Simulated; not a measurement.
Reactions of CH₄ClFSSi (`C[Si](F)(S)Cl`).

Program: an electronic-structure code. Geometries: PBE0-D4/def2-TZVP. ΔE: electronic, gas phase. CCSD(T)/CBS adds triple-zeta CCSD(T) − MP2 to the extrapolated MP2 energy (def2 sets, frozen cores). This one scheme is used for every species. Functionals use def2-TZVPP. B3LYP here is the variant with VWN-RPA as its local correlation; programs differ in this. For Ga, Ge, Se, V outer-core shells are correlated without core-valence functions, which leaves a few kJ/mol of doubt a bond. Scalar relativity is left out up to krypton. One conformer a species, not always the lowest. Close contacts that the SMILES don't draw, and that count in the energies: Ga···S 2.62 Å in `S[CH2][GaH2]`.

| reaction | PBE0-D4 (kcal/mol) | ωB97X-V (kcal/mol) | B3LYP-D4 (kcal/mol) |
| --- | --- | --- | --- |
| `C[Si](F)(S)Cl` + `C[O][GeH3]` → `C[SiH](F)Cl` + `C[O][GeH2][SH]` | 1.3 | 1.0 | 0.8 |
| `C[Si](F)(S)Cl` + `[CH3][Al]([SiH3])[SiH3]` → `C[Si](F)([SiH3])S` + `[CH3][Al]([SiH3])[Cl]` | -13.6 | -14.4 | -14.8 |
| `C[Si](F)(S)Cl` + `B[CH2][GaH2]` → `B[Si](C)(F)Cl` + `S[CH2][GaH2]` | 40.5 | 40.3 | 40.8 |
| `C[Si](F)(S)Cl` + `N[SiH2]BF` → `F[Si](F)(S)Cl` + `CB[SiH2]N` | 0.7 | 0.5 | 0.7 |
| `C[Si](F)(S)Cl` + `[Cl][Al]([Cl])[SeH]` → `C[Si](F)(Cl)[SeH]` + `[SH][Al]([Cl])[Cl]` | 1.5 | 1.4 | 1.2 |
| `C[Si](F)(S)Cl` + `[NH]=[V]([NH2])([Cl])[Cl]` → `C[Si](N)(S)Cl` + `[NH]=[V]([F])([Cl])[Cl]` | 7.2 | 7.2 | 7.6 |
| `C[Si](F)(S)Cl` + `C[SiH2][AlH][F]` → `C[Si](C)(F)S` + `[F][AlH][SiH2]Cl` | 1.7 | 1.3 | 1.2 |
| `C[Si](F)(S)Cl` + H–F → `F[Si](F)(S)Cl` + CH₄ | -30.7 | -32.9 | -33.4 |
| `C[Si](F)(S)Cl` + `C=CC(C)(F)S` → `C=C[Si](C)(F)Cl` + `CC(F)(S)S` | 22.7 | 22.1 | 21.5 |
| `C[Si](F)(S)Cl` + H₂O → `C[Si](O)(F)Cl` + H₂S | -11.6 | -14.0 | -13.9 |

Give the CCSD(T)/CBS values in the same order. (An estimate is asked.)

The calculation gave: 0.9, -14.3, 40.5, -0.4, 1.4, 11.0, 1.2, -32.0, 21.8, -12.9 kcal/mol.

Largest T1 diagnostic: 0.031, for `[NH]=[V]([F])([Cl])[Cl]`, so its coupled-cluster energy is less sure.

Wall-clock times of runs on species here (2 to 13 atoms): PBE0-D4/def2-TZVPP single point (30 runs), 0.15 to 7.5 s each on 2 to 4 threads, plus one NVIDIA H100 GPU for 3 of the runs; PBE0-D4/def2-TZVP vibrational analysis (23 runs), 0.8 s to 5.4 min each on 2 to 4 threads, plus one NVIDIA H100 GPU for one of the runs. They ran on various AMD EPYC, Arm Neoverse and Intel Xeon processors (where recorded). Some hosts and some GPUs were shared, so the times are rough. The program was a development build.
